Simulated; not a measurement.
Species: the californium ion Cf11+. Configuration: [Hg] 5f5 6p2. All-electron calculation, scalar-relativistic Kohn-Sham, PBEsol, spin-polarised, spherical densities, finite nucleus; open shells are filled with parallel spins first (spin-orbit coupling, left out, can overturn this in heavy ions); Fermi nuclear charge, rms radius 5.84 fm (estimated from 0.836 A^(1/3) + 0.57 fm). Program: a radial shooting solver on a logarithmic mesh with Libxc functionals.

Unscreened Slater integrals over Kohn-Sham orbitals (hartree). They are taken over the spin-up orbitals.

| integral | value |
|---|---|
| F0(5f,5f) | 0.95623 |
| F2(5f,5f) | 0.49526 |
| F4(5f,5f) | 0.33133 |
| F6(5f,5f) | 0.24635 |
| F0(5f,6p) | 0.75655 |
| F2(5f,6p) | 0.33753 |
| G2(5f,6p) | 0.18135 |
| G4(5f,6p) | 0.14484 |
| F0(5f,6s) | 0.83345 |
| G3(5f,6s) | 0.23798 |
| F0(5f,5d) | 1.0519 |
| F2(5f,5d) | 0.53171 |
| F4(5f,5d) | 0.35332 |
| G1(5f,5d) | 0.65221 |
| G3(5f,5d) | 0.40923 |
| G5(5f,5d) | 0.29460 |
| F0(6p,6p) | 0.66745 |
| F2(6p,6p) | 0.36924 |
| F0(6p,6s) | 0.70903 |
| G1(6p,6s) | 0.45151 |
| F0(6p,5d) | 0.79433 |
| F2(6p,5d) | 0.29504 |
| G1(6p,5d) | 0.086637 |
| G3(6p,5d) | 0.086190 |
| F0(6s,6s) | 0.76531 |
| F0(6s,5d) | 0.88588 |
| G2(6s,5d) | 0.15767 |
| F0(5d,5d) | 1.1892 |
| F2(5d,5d) | 0.63163 |
| F4(5d,5d) | 0.43263 |

Derived for the open shells (J is the average intra-shell exchange parameter used in DFT+U). 5f: F4/F2 = 0.669, F6/F2 = 0.497, J = (286 F2 + 195 F4 + 250 F6)/6435 = 0.04162 hartree. 6p: J = F2/5 = 0.07385 hartree.

Cost: the run behind this needed 0.29 s on one thread (processor not recorded).
